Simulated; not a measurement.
Gas-phase electronic energies from the program, PBE0-D4/def2-TZVP geometries. CCSD(T)/CBS adds triple-zeta CCSD(T) − MP2 to the extrapolated MP2 energy (def2 sets, frozen cores). This one scheme is used for every species. DFT in def2-TZVPP. B3LYP here is the variant with VWN-RPA as its local correlation; programs differ in this. One conformer a species, not always the lowest.

`C[SiH2]B(O)Cl` + CH₃NH₂ → `NCB(O)Cl` + `C[SiH3]`  (formal exchange of groups at a B–Si bond)

| level | ΔE (kcal/mol) | difference from CCSD(T)/CBS |
| --- | --- | --- |
| PBE-D4 | -2.6 | 1.9 |
| PBE0-D4 | -3.6 | 0.9 |
| ωB97X-V | -4.7 | -0.2 |
| B2PLYP | -4.8 | -0.3 |
| PBE | -2.7 | 1.8 |
| r2SCAN | -4.3 | 0.2 |
| PBE0 | -3.8 | 0.7 |
| B3LYP | -4.3 | 0.2 |
| CCSD/def2-TZVPP | -5.1 | -0.6 |
| CCSD(T)/def2-TZVPP | -4.7 | -0.2 |
| HF/def2-QZVPP | -6.4 | -1.9 |
| MP2/def2-QZVPP | -5.4 | -0.9 |
| SCS-MP2/def2-QZVPP | -5.2 | -0.7 |
| HF/CBS(def2) | -6.4 | -1.9 |
| MP2/CBS(def2) | -5.3 | -0.8 |
| CCSD/CBS(def2) | -4.8 | -0.3 |
| CCSD(T)/CBS | -4.5 | 0 |

Largest T1 diagnostic among the species: 0.013.

From PBE to PBE0 (25 % exact exchange), in def2-TZVPP and without D4, ΔE moves by −1.1 kcal/mol. In def2-TZVPP, CCSD(T) changes the Hartree–Fock value by +1.7 kcal/mol (the triples alone add +0.4 kcal/mol) and MP2 changes it by +0.9 kcal/mol.

CCSD(T)/CBS has its own doubt, a few kJ/mol and more with outer-core shells, so smaller differences from it don't rank the levels.

Wall times of runs on species here (7 to 11 atoms): PBE-D4/def2-TZVPP single point (4 runs), 0.75 to 2.1 s each; wB97X-V/def2-TZVPP single point (4 runs), 2.1 to 6.5 s each; PBE0-D4/def2-TZVP relaxation (4 runs), 2.9 to 29 s each; CCSD(T)/def2-TZVPP single point (4 runs), 3.9 s to 2 min each. They ran on 2 to 4 threads of Arm Neoverse V2 (where recorded). Some hosts were shared, so the times are rough. The program was a development build.
